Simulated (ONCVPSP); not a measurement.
**polonium (Po) ONCV: all-electron and pseudo phase curves**

| Property | Result |
| --- | --- |
| Element | Po (Z = 84) |
| Generator | ONCVPSP 4.0.1 |
| Type | optimised norm-conserving Vanderbilt (ONCV) |
| Functional | PBEsol |
| Relativity | scalar-relativistic |
| Frozen core | [Xe] 4f14 5d10 |
| Valence charge | 6 |
| Reference configuration | 6s2 6p4 |
| Partial waves | 6s: rc 1.65 bohr, ncon 3, nbas 7, qcut 3.3 1/bohr, local; 6p: rc 2.50 bohr, ncon 3, nbas 7, qcut 3.6 1/bohr, 2 projectors, debl 3.3 Ha |
| Local potential | the s channel |
| Core correction | Teter function fitted to the true core (icmod 2), fcfact 0.65 |

The phase is arctan(r·R′/R) of the radial function R(r), unwrapped; energies in Ha, scanned from -2 to 5 Ha. A pole is an energy at which the radial function vanishes at the test radius. The pseudo phase is shifted by a multiple of π to meet the all-electron one at the reference energy, and phase errors are pseudo minus all-electron; the curves can meet again beyond the range given. Levels narrower than the energy grid can be missing from the lists of poles.

Q: For each channel, where are the poles, and over which energies does the pseudopotential scatter like the atom?

A:

```json
{"channel": "s", "radius (bohr)": "1.68", "reference energy (Ha)": "-0.62", "poles, all-electron": "3.48", "poles, pseudo": "2.61", "unbroken range about the reference energy with phases within 0.05 rad": "below 2.5", "phase error 1 Ha above the reference energy (rad)": "-0.014"}
{"channel": "p", "radius (bohr)": "2.54", "reference energy (Ha)": "-0.21", "poles, all-electron": "0.86", "poles, pseudo": "0.86", "unbroken range about the reference energy with phases within 0.05 rad": "the whole range", "phase error 1 Ha above the reference energy (rad)": "-0.002"}
```

Phases in the s channel:

```json
{"E (Ha)": "-1.98", "all-electron": "0.832", "pseudo": "0.804"}
{"E (Ha)": "-1.80", "all-electron": "0.733", "pseudo": "0.706"}
{"E (Ha)": "-1.62", "all-electron": "0.607", "pseudo": "0.582"}
{"E (Ha)": "-1.44", "all-electron": "0.447", "pseudo": "0.425"}
{"E (Ha)": "-1.26", "all-electron": "0.249", "pseudo": "0.233"}
{"E (Ha)": "-1.08", "all-electron": "0.019", "pseudo": "0.009"}
{"E (Ha)": "-0.90", "all-electron": "-0.226", "pseudo": "-0.230"}
{"E (Ha)": "-0.72", "all-electron": "-0.458", "pseudo": "-0.459"}
{"E (Ha)": "-0.54", "all-electron": "-0.658", "pseudo": "-0.658"}
{"E (Ha)": "-0.36", "all-electron": "-0.819", "pseudo": "-0.821"}
{"E (Ha)": "-0.18", "all-electron": "-0.947", "pseudo": "-0.951"}
{"E (Ha)": "0.00", "all-electron": "-1.047", "pseudo": "-1.055"}
{"E (Ha)": "0.18", "all-electron": "-1.127", "pseudo": "-1.137"}
{"E (Ha)": "0.36", "all-electron": "-1.191", "pseudo": "-1.205"}
{"E (Ha)": "0.54", "all-electron": "-1.244", "pseudo": "-1.260"}
{"E (Ha)": "0.72", "all-electron": "-1.288", "pseudo": "-1.306"}
{"E (Ha)": "0.90", "all-electron": "-1.325", "pseudo": "-1.346"}
{"E (Ha)": "1.08", "all-electron": "-1.357", "pseudo": "-1.380"}
{"E (Ha)": "1.26", "all-electron": "-1.384", "pseudo": "-1.411"}
{"E (Ha)": "1.44", "all-electron": "-1.409", "pseudo": "-1.438"}
{"E (Ha)": "1.62", "all-electron": "-1.430", "pseudo": "-1.462"}
{"E (Ha)": "1.80", "all-electron": "-1.449", "pseudo": "-1.484"}
{"E (Ha)": "1.98", "all-electron": "-1.466", "pseudo": "-1.505"}
{"E (Ha)": "2.16", "all-electron": "-1.482", "pseudo": "-1.525"}
{"E (Ha)": "2.34", "all-electron": "-1.497", "pseudo": "-1.543"}
{"E (Ha)": "2.52", "all-electron": "-1.510", "pseudo": "-1.562"}
{"E (Ha)": "2.70", "all-electron": "-1.523", "pseudo": "-1.580"}
{"E (Ha)": "2.88", "all-electron": "-1.535", "pseudo": "-1.598"}
{"E (Ha)": "3.06", "all-electron": "-1.546", "pseudo": "-1.616"}
{"E (Ha)": "3.24", "all-electron": "-1.557", "pseudo": "-1.635"}
{"E (Ha)": "3.42", "all-electron": "-1.567", "pseudo": "-1.656"}
{"E (Ha)": "3.60", "all-electron": "-1.577", "pseudo": "-1.678"}
{"E (Ha)": "3.78", "all-electron": "-1.587", "pseudo": "-1.703"}
{"E (Ha)": "3.96", "all-electron": "-1.597", "pseudo": "-1.731"}
{"E (Ha)": "4.14", "all-electron": "-1.607", "pseudo": "-1.764"}
{"E (Ha)": "4.32", "all-electron": "-1.616", "pseudo": "-1.805"}
{"E (Ha)": "4.50", "all-electron": "-1.626", "pseudo": "-1.856"}
{"E (Ha)": "4.68", "all-electron": "-1.635", "pseudo": "-1.924"}
{"E (Ha)": "4.86", "all-electron": "-1.645", "pseudo": "-2.019"}
```

Timing: the ONCVPSP run behind this took 3.3 s of wall time on one thread (processor not recorded).
